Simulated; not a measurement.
## C₃H₆O₂ ··· GeF₄

The pair of C₃H₆O₂ (SMILES COC(C)=O, atoms 1–11) and GeF₄ (SMILES F[Ge](F)(F)F, atoms 12–16), both closed shells, in one local arrangement (a lower one may exist), relaxed at PBE0-D4/def2-TZVP:

```
atom    x (Å)    y (Å)    z (Å)
  C1   0.7263   1.7581  -0.8561
  O2   0.2010   0.4805  -0.4864
  C3  -0.1261  -0.3134  -1.5302
  C4  -0.6681  -1.6324  -1.0820
  O5   0.0157   0.0333  -2.6688
  H6   1.6336   1.6359  -1.4479
  H7  -0.0062   2.3113  -1.4441
  H8   0.9410   2.2743   0.0747
  H9   0.0715  -2.1522  -0.4709
 H10  -0.9156  -2.2296  -1.9555
 H11  -1.5573  -1.4821  -0.4676
 F12  -1.6177  -0.2263   1.7682
Ge13  -0.0597  -0.1287   2.4228
 F14  -0.2014  -0.4605   4.0798
 F15   0.9775  -1.2990   1.7749
 F16   0.5853   1.4309   2.2892
```

Basis: def2-TZVPPD, with def2-QZVPPD for the basis limit; cores frozen in the correlated methods. Filled d shells of the heavier atoms are correlated. The def2 sets are not built for correlating such inner shells, so the correlated values are less sure here. B3LYP uses VWN-RPA correlation. Extrapolation: Hartree–Fock as exp(−7.88 √X), correlation as X^−2.97. Interaction energies count from these two fragments, frozen as in the pair, with the counterpoise correction; negative means bound.

Question: What is the interaction energy by CCSD(T) at an estimated basis limit (MP2 extrapolated from triple and quadruple zeta, plus CCSD(T) − MP2 in triple zeta)? (To be estimated.)

Answer: The calculation gives: -5.78 kcal/mol. Hartree–Fock alone gives -1.77 kcal/mol at the basis limit. It counts from the two fragments frozen as in the pair.

The same quantity by other methods in triple zeta, and each one's difference from that estimate:
```
   method  E_int (kcal/mol)  difference
   PBE-D4             -5.21        0.57
revPBE-D4             -4.61        1.17
  BLYP-D4             -5.47        0.31
r2SCAN-D4             -5.96       -0.18
   B97M-V             -6.08       -0.29
  PBE0-D4             -5.58        0.20
 B3LYP-D4             -6.07       -0.28
 HSE06-D4             -5.49        0.29
  wB97X-V             -5.94       -0.16
  wB97M-V             -6.07       -0.28
   B2PLYP             -3.30        2.48
       HF             -1.73        4.05
      MP2             -4.72        1.06
     CCSD             -4.59        1.20
  CCSD(T)             -5.12        0.66
```
Differences are method less estimate.

Question: Which atoms make the shortest contact between the fragments?

Answer: H8 and F16, 2.40 Å apart.

Energy to bend the free fragments (PBE0-D4 minima) into their shapes in the pair, CCSD(T)/def2-TZVPPD: C₃H₆O₂ 0.01 kcal/mol; GeF₄ 0.71 kcal/mol. This must be added to the interaction energy to get the binding energy from relaxed fragments.

Basis-set superposition shift (counterpoise-corrected less uncorrected): CCSD(T) 2.23; MP2 2.20; HF 0.29; PBE0-D4 0.31; wB97M-V 0.27 kcal/mol.

T1 diagnostic: at most 0.015.

For scale, one of the runs: CCSD(T)/def2-TZVPPD, 507 basis functions, launched by `dft run in.yaml --threads 11 --pin off --events-out ev --progress --plain --max-ram 110592MiB --backend cuda --devices 0, --max-vram 75GiB`. Hardware: 11 CPU threads of an AMD EPYC 7R13 and one NVIDIA H100, shared host. Wall time 45 s; peak host memory 1.3 GiB.
